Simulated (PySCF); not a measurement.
Compound: Os(C5H4Me)(CO)2(GeMe3), C₁₁H₁₆GeO₂Os (singlet state).
SMILES: `C[c-]12->[Os+]345(<-[C-]#[O+])(<-[C-]#[O+])(<-[cH]([cH]->3[cH]->41)[cH]->52)[Ge]([CH3])([CH3])[CH3]`

The closed-shell ground state was solved at several levels (PySCF, density fitting, gas phase). Geometry: PBE0-D3(BJ)/def2-SVP; no solvent, vibrations or thermal averaging. Atoms past krypton carry effective core potentials; spin–orbit coupling is left out.

| level | basis functions | total energy (Eh) | HOMO (eV) | LUMO (eV) | gap (eV) | dipole (D) |
| --- | --- | --- | --- | --- | --- | --- |
| CAM-B3LYP/def2-SVPD | 467 | -2746.1793 | -7.56 | 0.35 | 7.91 | 4.28 |
| PBE0/pcSseg-1 (pcSseg-2 on Ge, def2-TZVP on Os) | 404 | -2746.1505 | -6.39 | -0.60 | 5.79 | 4.30 |
| PBE/pcSseg-1 (pcSseg-2 on Ge, def2-TZVP on Os) | 404 | -2746.1316 | -5.39 | -1.54 | 3.85 | 4.11 |

Question: What might B3LYP/pcSseg-1 (pcSseg-2 on Ge, def2-TZVP on Os) (404 basis functions) give for the same quantities?

Answer: Total energy -2747.1697 Eh, HOMO -6.17 eV, LUMO -0.82 eV, gap 5.35 eV, dipole 4.30 D.

Question: Over all these levels, which gives the widest orbital gap and which the narrowest?

Answer: CAM-B3LYP/def2-SVPD (range-separated hybrid) has the widest, 7.91 eV, and PBE/pcSseg-1 (pcSseg-2 on Ge, def2-TZVP on Os) (GGA) the narrowest, 3.85 eV. Functional and basis both differ between the two, so the spread mixes both effects.

Question: In the pcSseg-1 (pcSseg-2 on Ge, def2-TZVP on Os) basis, how does the gap go with the fixed share of exact exchange?

Answer: PBE (0 %) 3.85 eV; B3LYP (20 %) 5.35 eV; PBE0 (25 %) 5.79 eV. Each rise in the share widens the gap here.

Question: How far do the dipole and the HOMO energy spread over the levels?

Answer: The dipole runs from 4.11 to 4.30 D (mean 4.25 D) and the HOMO from -7.56 to -5.39 eV.

Timing: 4 timed runs behind this (inputs of 31 atoms) needed 6.5 to 20 min of wall time each, on 2 threads of Intel Xeon at 2.5 GHz. Of these: TDDFT CAM-B3LYP/def2-SVPD, 20 min. The hosts were shared, so the times are rough.
